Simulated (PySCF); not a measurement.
Isomers of [C8H6NO2Ru]+ (charge +1 and singlet state), from PBE0-D3(BJ)/def2-SVP geometry optimisation, gas phase, def2 core potentials past Kr in PySCF 2.14.0. One conformer each, no zero-point energy, no frequencies.

Question: Which is lower in electronic energy at this level?
A. [RuCp(CO)2(NCH)]+, `C#[N]->[Ru+2]1234(<-[C-]#[O+])(<-[C-]#[O+])<-[cH]5[cH]->1[cH]->2[cH-]->3[cH]->45`: A = 981.3, B = 767.4, C = 760.3 MHz, dipole 4.51 D
B. `[NH+]#[C-]->[Ru+2]1234(<-[C-]#[O+])(<-[C-]#[O+])<-[cH]5[cH]->1[cH]->2[cH-]->3[cH]->45` ([RuCp(CO)2(CNH)]+): A = 983.1, B = 758.7, C = 756.1 MHz, dipole 4.01 D

Answer: B. That is [RuCp(CO)2(CNH)]+, `[NH+]#[C-]->[Ru+2]1234(<-[C-]#[O+])(<-[C-]#[O+])<-[cH]5[cH]->1[cH]->2[cH-]->3[cH]->45`, 9.9 kcal/mol below the other.

```csv
SMILES,mapped SMILES,E (Eh),relative (kcal/mol),relative (kJ/mol),dipole about centre of mass (D)
[NH+]#[C-]->[Ru+2]1234(<-[C-]#[O+])(<-[C-]#[O+])<-[cH]5[cH]->1[cH]->2[cH-]->3[cH]->45,–,-607.45594,0.0,0.0,4.01
C#[N]->[Ru+2]1234(<-[C-]#[O+])(<-[C-]#[O+])<-[cH]5[cH]->1[cH]->2[cH-]->3[cH]->45,–,-607.44016,9.9,41.4,4.51
```

Run times: of two timed runs behind this (PBE0-D3(BJ)/def2-SVP geometry optimisation; inputs of 18 atoms), the shorter took 5.4 min of wall time and the longer 24 min, on one thread of AMD EPYC or Arm Neoverse V1. The hosts were shared with other jobs.
